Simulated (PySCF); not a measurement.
## Correlation energy of Am⁺ (americium, charge +1)

[Rn] 5f7 6d1, high-spin 9D determinant (an excited configuration). All numbers are calculated (PySCF 2.14, scalar relativity by spin-free X2C-1e, in cc-pVDZ-X2C (9s8p6d4f1g, 100 functions)). Frozen: [Xe] 4f14 5d10; 16 electrons correlated.

```
  level  correlation energy (mhartree)
   CCSD                        -432.70
    (T)                         -12.80
CCSD(T)                        -445.50
```

Diagnostics: T1 = 0.0085, D1 = 0.0193, largest double amplitude 0.018.

Spin-orbit coupling, absent here, splits the open shell strongly.

Cost of the coupled-cluster step: roughly 24 core-seconds, for 16 correlated electrons.
